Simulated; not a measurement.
Species: Tl VI. Configuration: [Xe] 4f14 5d8. All-electron calculation, Dirac Kohn-Sham, LDA (Slater exchange, Perdew-Wang correlation), spin-unpolarised, spherical densities, finite nucleus; open shells fill j = l - 1/2 first; Fermi nuclear charge, rms radius 5.4759 fm. Program: a radial shooting solver on a logarithmic mesh with Libxc functionals.

Radial electron density D(r) = 4 pi r^2 rho(r):

r (bohr),D(r) (e/bohr)
0.0006203,5.851
0.0007164,7.283
0.0008339,9.147
0.0009631,11.32
0.001121,14.11
0.001295,17.32
0.001507,21.40
0.001741,26.00
0.002027,31.73
0.002341,38.06
0.002725,45.70
0.003147,53.85
0.003664,63.30
0.004231,72.87
0.004886,82.71
0.005688,92.94
0.006569,101.9
0.007648,109.8
0.008832,115.2
0.01028,118.2
0.01187,118.1
0.01382,115.3
0.01597,111.0
0.01859,106.7
0.02146,104.7
0.02499,107.0
0.02886,114.3
0.03333,125.8
0.0388,139.2
0.04481,148.9
0.05217,151.3
0.06024,144.9
0.07013,132.5
0.081,122.2
0.09429,120.3
0.1089,128.3
0.1268,139.5
0.1464,141.5
0.1691,128.7
0.1968,104.4
0.2273,85.10
0.2647,80.27
0.3056,87.83
0.3558,94.46
0.4109,88.47
0.4784,69.82
0.5525,49.63
0.6432,34.48
0.7428,27.42
0.8647,23.92
0.9987,20.61
1.153,16.10
1.343,10.83
1.551,6.499
1.805,3.258
2.085,1.442
2.427,0.4994
2.803,0.1455
3.263,0.02970
3.768,0.004781
4.387,0.0004678

D(r) has 4 maxima, at r = 0.0110, 0.0501, 0.140, 0.359 bohr, and minima at 0.0216, 0.0899, 0.256 bohr, inside which lie 2.03, 11.08, 30.14 electrons.

Time and hardware: the calculation behind this took 0.19 s of wall time on one thread (processor not recorded).
